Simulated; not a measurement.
`C[O][Ga]([F])[F]` → F• + `C[O][Ga][F]`• at 600 K and 1 bar (homolysis of the F–Ga bond).

Computed with an electronic-structure code on PBE0-D4/def2-TZVP structures; ΔE is electronic, products minus reactants. CBS: MP2 limit from def2 TZ/QZ plus the TZ coupled-cluster correction, frozen cores. This one scheme is used for every species, atoms too. No spin–orbit coupling; open shells (•) take unrestricted orbitals. Spin–orbit coupling would lower the free atoms: a little for F. For Ga outer-core shells are correlated without core-valence functions, so the limit isn't a true one: a few kJ/mol of doubt a bond, and 10 to 20 or more in all where bonds break to atoms. Scalar relativity is left out up to krypton. Each species was taken in one conformer, which may not be the lowest.

```csv
species,CCSD(T)/CBS energy (Eh),H − E (kJ/mol),S (J/(mol·K))
`C[O][Ga]([F])[F]`,-2238.65049,175.8,436.9
F•,-99.66871,12.5,175.0
`C[O][Ga][F]`•,-2138.77507,158.6,400.0
```

H − E and S are ideal-gas, rigid-rotor, harmonic terms from PBE0-D4/def2-TZVP, for one conformer and one mirror image of each species, with the whole ground term of open shells counted as degenerate. 1 Eh = 2625.50 kJ/mol, R = 8.31446 J/(mol·K).

**Question.** By hand: ΔE, ΔH, ΔS and ΔG.

**Answer.** ΔE = (-99.66871) + (-2138.77507) − (-2238.65049) = 0.20671 Eh = 542.7 kJ/mol. Δ(H − E) = 12.5 + 158.6 − 175.8 = -4.7, so ΔH = 538.0 kJ/mol. ΔS = 175.0 + 400.0 − 436.9 = 138.1 J/(mol·K). ΔG = 538.0 − 600 × (138.1)/1000 = 455.1 kJ/mol.

**Question.** By hand: the equilibrium constant, and the temperature at which ΔG would vanish if ΔH and ΔS stayed fixed.

**Answer.** log₁₀ K = −ΔG/(RT ln 10) = -39.6. ΔG = 0 at ΔH/ΔS = 3896 K, far beyond where these terms or the molecules hold.

The number of gas molecules changes by +1, which sets the sign of ΔS. A doubt of 5 kJ/mol in ΔE shifts log₁₀ K by 0.4 here. Other conformers and mirror images would add mixing entropy, several J/(mol·K) or more a flexible species. Modes under 60 cm⁻¹, often nearly free rotors, make the harmonic entropy too high. These are equilibria of isolated gas molecules and say nothing of rates. Largest T1 diagnostic: 0.017 (customary marks: 0.02 for closed shells, 0.045 for open ones).

Wall times of runs on species here (7 to 8 atoms): PBE0-D4/def2-TZVP relaxation (2 runs), 2 to 2.6 min each; PBE0-D4/def2-TZVP vibrational analysis (2 runs), 4.4 to 5.2 min each. They ran on 2 to 4 threads (processor not recorded). The program was a development build.
